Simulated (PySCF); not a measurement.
The same groups moved round the core (benzothiophene silyl+ethynyl). Gas-phase values, no solvent. Strings in code marks are SMILES.

All values below come from PBE-D3(BJ)/def2-TZVP // PBE-D3(BJ)/def2-SVP (PySCF). Excitations are Tamm–Dancoff values on a coarser integration grid. The basis has no diffuse functions, so Rydberg states are missing or too high.

A: `C#Cc1cc2c([SiH3])cccc2s1`
B: `C#Cc1cc2ccsc2cc1[SiH3]`
C: `C#Cc1c([SiH3])sc2ccccc12`
D: `[SiH3]c1ccc(C#C)c2c1ccs2`
E: `C#Cc1cc2ccc([SiH3])cc2s1`
F: `c1c(cc2c(c1C#C)ccs2)[SiH3]`

**Question.** A design calls for the highest T1 excitation (TDA) in this set. Which member fits?

**Answer.** B (3.10 eV); next is F (2.78 eV).
